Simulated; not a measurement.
`BNC(C)C` + `[NH2][GaH2]` → `B[NH][GaH2]` + `CC(C)N` at 298.15 K and 1 bar (ligand exchange at a B–N bond).

Isolated molecules relaxed with PBE0-D4/def2-TZVP; ΔE leaves out vibrations. CBS: MP2 limit from def2 TZ/QZ plus the TZ coupled-cluster correction, frozen cores. For Ga outer-core shells are correlated without core-valence functions, which leaves a few kJ/mol of doubt a bond. Scalar relativity is left out up to krypton. Each species was taken in one conformer, which may not be the lowest.

| species | CCSD(T)/CBS energy (Eh) | H − E (kJ/mol) | S (J/(mol·K)) |
| --- | --- | --- | --- |
| `BNC(C)C` | -199.71335 | 369.9 | 328.6 |
| `[NH2][GaH2]` | -1981.05479 | 115.2 | 263.8 |
| `B[NH][GaH2]` | -2006.47671 | 151.2 | 298.6 |
| `CC(C)N` | -174.28253 | 334.6 | 299.1 |

H − E and S are ideal-gas, rigid-rotor, harmonic terms from PBE0-D4/def2-TZVP, for one conformer and one mirror image of each species. 1 Eh = 2625.50 kJ/mol, R = 8.31446 J/(mol·K).

Question: By hand: ΔE, ΔH, ΔS and ΔG.

Answer: ΔE = (-2006.47671) + (-174.28253) − (-199.71335) − (-1981.05479) = 0.00890 Eh = 23.4 kJ/mol. Δ(H − E) = 151.2 + 334.6 − 369.9 − 115.2 = 0.7, so ΔH = 24.1 kJ/mol. ΔS = 298.6 + 299.1 − 328.6 − 263.8 = 5.3 J/(mol·K). ΔG = 24.1 − 298.15 × (5.3)/1000 = 22.5 kJ/mol.

Question: By hand: the equilibrium constant, and the temperature at which ΔG would vanish if ΔH and ΔS stayed fixed.

Answer: log₁₀ K = −ΔG/(RT ln 10) = -3.9. ΔG = 0 at ΔH/ΔS = 4547 K, far beyond where these terms or the molecules hold.

The number of gas molecules stays the same, so ΔS is small and ΔH decides. A doubt of 5 kJ/mol in ΔE shifts log₁₀ K by 0.9 here. Other conformers and mirror images would add mixing entropy, several J/(mol·K) or more a flexible species. These are equilibria of isolated gas molecules and say nothing of rates. Largest T1 diagnostic: 0.014 (customary marks: 0.02 for closed shells, 0.045 for open ones).

Wall-clock times of runs on species here (6 to 15 atoms): PBE0-D4/def2-TZVP relaxation (4 runs), 2.3 to 24 s each; PBE0-D4/def2-TZVP vibrational analysis (4 runs), 11 s to 2.9 min each. They ran on 2 to 4 threads of various AMD EPYC and Arm Neoverse processors. The hosts were shared, so the times are rough. The program was a development build.
